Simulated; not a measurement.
Results of a calculation; reference values are marked as such.
Species: the neptunium ion Np46+. Configuration: [Kr] 4d10 4f1.

Level of theory: scalar-relativistic Kohn-Sham, PBE, spin-polarised, spherical densities, point nucleus; open shells are filled with parallel spins first (spin-orbit coupling, left out, can overturn this in heavy ions) (a radial shooting solver on a logarithmic mesh with Libxc functionals).

Energy parts (eV):
| part | energy |
|---|---|
| total | -745597.92 |
| kinetic | 888862.60 |
| electron-nucleus | -1791704.98 |
| Hartree | 167979.20 |
| exchange-correlation | -10734.74 |

Orbitals (lengths in bohr, moments of r in powers of bohr; <r^-3> diverges for s and p1/2):
orbital	occ.	eigenvalue (eV)	<r^4>	<r>	<r^-3>	<r^2>
1s up	1	-121324.3	1.841e-07	0.01341	-	0.0002532
1s down	1	-121324.3	1.841e-07	0.01341	-	0.0002532
2s up	1	-24480.74	0.00002509	0.05633	-	0.003780
2s down	1	-24480.67	0.00002509	0.05633	-	0.003780
2p up	3	-20606.11	0.00002316	0.05269	49780	0.003405
2p down	3	-20606.05	0.00002316	0.05269	49780	0.003405
3s up	1	-7743.483	0.0008596	0.1446	-	0.02393
3s down	1	-7741.564	0.0008591	0.1446	-	0.02392
3p up	3	-6666.763	0.001023	0.1488	12330	0.02566
3p down	3	-6664.719	0.001022	0.1487	12330	0.02565
3d up	5	-5764.958	0.0007791	0.1352	1353	0.02129
3d down	5	-5763.388	0.0007782	0.1352	1354	0.02128
4s up	1	-3329.494	0.01386	0.2974	-	0.09957
4s down	1	-3326.923	0.01388	0.2975	-	0.09962
4p up	3	-2948.672	0.01774	0.3145	3867	0.1120
4p down	3	-2946.327	0.01776	0.3146	3862	0.1120
4d up	5	-2594.301	0.01900	0.3154	413.0	0.1138
4d down	5	-2591.932	0.01903	0.3155	412.3	0.1139
4f up	1	-2263.156	0.01468	0.2920	102.0	0.09663
4f down	0	-2260.227	0.01472	0.2921	102.0	0.09675

The highest occupied level is 4f up at -2263.2 eV. Summed over all electrons, <r^2> = 2.549 bohr^2, which gives a Langevin (diamagnetic) susceptibility term of -2.02 x 10^-6 cm^3/mol. The density falls to 0.001 e/bohr^3 at r = 0.91 bohr. Spin moment in Bohr magnetons: 1.

Time and hardware: the calculation behind this needed 0.26 s (wall time) on one thread (processor not recorded).
